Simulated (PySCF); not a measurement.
Unrelated species, one level of theory. Method: TDDFT CAM-B3LYP/def2-SVPD, vertical, gas phase, core orbitals frozen in the response, def2 core potentials past Kr (PySCF 2.14.0, density-fitted response routines). Geometries: PBE0-D3(BJ)/def2-SVP; one conformer of each isolated species. Triplets are in the Tamm–Dancoff approximation. Atoms past krypton carry core potentials; spin–orbit coupling is left out.

Question: Rank by computed lowest singlet excitation energy, lowest first.
A. `[GaH2][SiH3]`
B. `CC#Cc1ccc(F)cc1`
C. `[NH]=[Mo](=[NH])([F])[F]`
D. `C(CCBr)=O`
E. `[H][Ge]([H])([Br])[Br]`
F. `N#CC([SiH3])([SiH3])[SiH3]`
G. `FC/C=C\C=C`
H. `C[SiH2]B(F)F`

Answer: A (4.15 eV), D (4.38 eV), C (4.62 eV), B (5.04 eV), G (5.74 eV), E (5.87 eV), H (6.45 eV), F (6.96 eV).

| SMILES | S1 (eV) | first f ≥ 0.01 (nm) | α (au) | T1 (eV) | gap (eV) | f (S1) | S1 mainly |
| --- | --- | --- | --- | --- | --- | --- | --- |
| [H][Ga]([H])[SiH3] | 4.15 | 177 | 64.4 | 3.55 | 7.69 | 0.002 | H→L (99%) |
| O=CCCBr | 4.38 | 162 | 61.8 | 3.77 | 9.29 | 0.000 | H→L (68%) |
| [NH]=[Mo](=[NH])([F])[F] | 4.62 | 268 | 53.6 | 3.81 | 8.69 | 0.014 | H→L (82%) |
| CC#Cc1ccc(F)cc1 | 5.04 | 246 | 110.3 | 3.54 | 7.89 | 0.012 | H→L+1 (72%) |
| C=C/C=C\CF | 5.74 | 216 | 68.9 | 3.11 | 8.09 | 0.738 | H→L (98%) |
| [H][Ge]([H])([Br])[Br] | 5.87 | 211 | 74.4 | 5.37 | 9.26 | 0.018 | H-1→L (93%) |
| C[SiH2]B(F)F | 6.45 | 192 | 55.2 | 5.18 | 10.18 | 0.044 | H→L (93%) |
| N#CC([SiH3])([SiH3])[SiH3] | 6.96 | 166 | 107.5 | – | 10.45 | 0.000 | H-1/H→L+1/L+2 (≥72%) |

H and L stand for HOMO and LUMO; a dash means that no computed state gives the value. A slash joins orbitals within 0.01 eV of each other, whose weights are summed (≥ marks a lower bound).

- `[H][Ga]([H])[SiH3]`: Löwdin shares by element: HOMO silicon 36%, gallium 33%, hydrogen 16% or more; LUMO gallium 62%, silicon 17%, hydrogen 17% or more.
- `O=CCCBr`: Löwdin shares by element: HOMO bromine 36%, oxygen 34%, carbon 19% or more; LUMO carbon 51% or more, oxygen 35%, hydrogen 7% or more.
- `[NH]=[Mo](=[NH])([F])[F]`: for S1 the Löwdin share of molybdenum is 12% in HOMO and 60% in LUMO.
- `CC#Cc1ccc(F)cc1`: Löwdin shares by element: HOMO carbon 62% or more (atoms not listed hold the other 38%); LUMO carbon 54% or more (atoms not listed hold the other 46%).
- `C=C/C=C\CF`: Löwdin shares by element: HOMO carbon 84% or more (atoms not listed hold the other 16%); LUMO carbon 79% or more (atoms not listed hold the other 21%).
- `[H][Ge]([H])([Br])[Br]`: Löwdin shares by element: HOMO (one of a set within 0.03 eV) bromine 97%; LUMO bromine 55%, germanium 27%, hydrogen 9% or more.
- `C[SiH2]B(F)F`: Löwdin shares by element: HOMO silicon 30%, boron 26%, fluorine 11% or more, carbon 10% (atoms not listed hold the other 23%); LUMO boron 34%, fluorine 24%, silicon 22% (atoms not listed hold the other 21%).
- `N#CC([SiH3])([SiH3])[SiH3]`: Löwdin shares by element: HOMO (one of a set within 0.03 eV) carbon 40%, nitrogen 28%, silicon 9% or more (atoms not listed hold the other 22%); LUMO silicon 44%, carbon 7% or more (atoms not listed hold the other 48%).

Timing: 8 timed runs behind this (TDDFT CAM-B3LYP/def2-SVPD; inputs of 5 to 17 atoms) took 5.1 s to 4.3 min of wall time each (median 85 s), on one thread of Arm Neoverse N1 (where recorded). Some hosts were shared with other jobs, which can slow a run.
